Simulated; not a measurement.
Q: The mean radii <r> (bohr) of the occupied orbitals of an atom or ion are listed with their occupations. Calculated with a radial shooting solver on a logarithmic mesh with Libxc functionals: Dirac Kohn-Sham, relativistic LDA (MacDonald-Vosko exchange, VWN5 correlation), spin-unpolarised, spherical densities, finite nucleus; Fermi nuclear charge, rms radius of each element as measured or else 0.836 A^(1/3) + 0.57 fm.

| orbital | occ. | <r> |
|---|---|---|
| 1s1/2 | 2 | 0.01488 |
| 2s1/2 | 2 | 0.06176 |
| 2p1/2 | 2 | 0.05034 |
| 2p3/2 | 4 | 0.05984 |
| 3s1/2 | 2 | 0.1605 |
| 3p1/2 | 2 | 0.1511 |
| 3p3/2 | 4 | 0.1683 |
| 3d3/2 | 4 | 0.1455 |
| 3d5/2 | 6 | 0.1507 |
| 4s1/2 | 2 | 0.3513 |
| 4p1/2 | 2 | 0.3506 |
| 4p3/2 | 4 | 0.3860 |
| 4d3/2 | 4 | 0.3856 |
| 4d5/2 | 6 | 0.3966 |
| 4f5/2 | 6 | 0.3945 |
| 4f7/2 | 8 | 0.4002 |
| 5s1/2 | 2 | 0.7522 |
| 5p1/2 | 2 | 0.7903 |
| 5p3/2 | 4 | 0.8733 |
| 5d3/2 | 4 | 1.017 |
| 5d5/2 | 6 | 1.050 |
| 6s1/2 | 2 | 1.767 |
| 6p1/2 | 2 | 2.056 |
| 6p3/2 | 4 | 2.358 |
| 7s1/2 | 1 | 5.407 |

Name the element and its charge. Open shells, if any, are shared by 2j + 1.

A: Z = 87, francium, charge 0: Fr in [Rn] 7s1. The 1s radius gives Z: for a bare nucleus <r> = (2 gamma + 1)/(2Z) with gamma = sqrt(1 - (Z/c)^2), 0.01463 bohr for Z = 87, and screening makes it slightly larger (0.01488 here). The occupations add up to 87, and the charge is Z minus that.

Run time: the run behind this took 0.18 s (wall time) on one thread (processor not recorded).
